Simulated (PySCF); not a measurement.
# Two-component Hartree-Fock for At⁺ (astatine, charge +1)

Start: [Xe] 4f14 5d10 6s2 6p4; 6p1/2 filled at m_j = -1/2, +1/2; 6p3/2 filled at m_j = +1/2, +3/2. Calculated with PySCF 2.14 in x2c-TZVPall-2c (11s11p9d3f, 110 functions): generalised Hartree-Fock with the X2C-1e Hamiltonian and a Gaussian nucleus; one run each with spin-orbit coupling (SO) switched off, then screened by Boettger's factors.

| spinor shell | electrons | ε, spin-free (eV) | ε, screened SO (eV) | weight of nominal j (screened SO) | rms radius, screened SO (bohr) |
| --- | --- | --- | --- | --- | --- |
| 1s1/2 | 2 | -96298.1 | -96249.3 | 1.000 | 0.0172 |
| 2s1/2 | 2 | -17630.9 | -17615.1 | 1.000 | 0.0694 |
| 2p1/2 | 2 | -15023.7 | -16914.7 | 1.000 | 0.0585 |
| 2p3/2 | 4 | -15023.7 | -14310.6 | 1.000 | 0.0672 |
| 3s1/2 | 2 | -4385.4 | -4379.7 | 1.000 | 0.177 |
| 3p1/2 | 2 | -3635.1 | -4063.7 | 1.000 | 0.169 |
| 3d3/2 | 4 | -2888.2 | -2960.3 | 1.000 | 0.163 |
| 3d5/2 | 6 | -2888.2 | -2835.5 | 1.000 | 0.167 |
| 4s1/2 | 2 | -1081.4 | -1079.2 | 1.000 | 0.386 |
| 4p1/2 | 2 | -831.60 | -939.47 | 1.000 | 0.388 |
| 4p3/2 | 4 | -831.60 | -788.82 | 1.000 | 0.423 |
| 4d3/2 | 4 | -546.09 | -562.18 | 1.000 | 0.429 |
| 4d5/2 | 6 | -546.09 | -533.31 | 1.000 | 0.440 |
| 4f5/2 | 6 | -232.80 | -235.22 | 1.000 | 0.452 |
| 4f7/2 | 8 | -232.80 | -228.71 | 1.000 | 0.455 |
| 5s1/2 | 2 | -221.91 | -220.99 | 1.000 | 0.843 |
| 5p1/2 | 2 | -147.26 | -168.74 | 1.000 | 0.897 |
| 5p3/2 | 4 | -147.26 | -138.05 | 1.000 | 0.980 |
| 5d3/2 | 4 | -58.766 | -60.775 | 0.999 | 1.18 |
| 5d5/2 | 6 | -58.766 | -56.347 | 1.000 | 1.21 |
| 6s1/2 | 2 | -33.640 | -33.360 | 0.999 | 2.09 |
| 6p1/2 | 2 | -18.748 | -20.853 | 0.947 | 2.46 |
| 6p3/2 | 2 | -18.748 | -17.506 | 0.959 | 2.73 |

Task: Where does 3p3/2 lie, and what is the 3p spin-orbit splitting (screened SO)?

Result: At -3468.9 eV, 594.77 eV above 3p1/2.

```json
{"quantity": "E (hartree)", "spin-free": "-22849.02651", "screened SO": "-22897.58120"}
{"quantity": "M_J", "spin-free": "2", "screened SO": "2"}
{"quantity": "⟨J²⟩", "spin-free": "6.013", "screened SO": "6.026"}
{"quantity": "⟨L²⟩", "spin-free": "2.009", "screened SO": "3.070"}
{"quantity": "⟨S²⟩", "spin-free": "2.004", "screened SO": "1.845"}
```

Each row is a mean over spinors that exchange with the open shell spreads, by up to 3.428 eV (6s1/2).

Breit and QED terms are absent; they matter most for the inner s and p1/2 levels.

Densities and radii are taken from the X2C orbitals without a picture-change correction, which distorts them close to the nucleus.

Without spin-orbit coupling the j labels of p, d and f shells carry no meaning; the spin-free column gives the mean over the occupied spinors of each nl shell.

Run times: of two timed runs behind this, the shorter took 4.1 s of wall time and the longer 9.1 s, on one thread of Intel Xeon 6975P-C. The hosts were shared, so the times are rough. Work shared with other runs, such as the integrals, isn't counted.
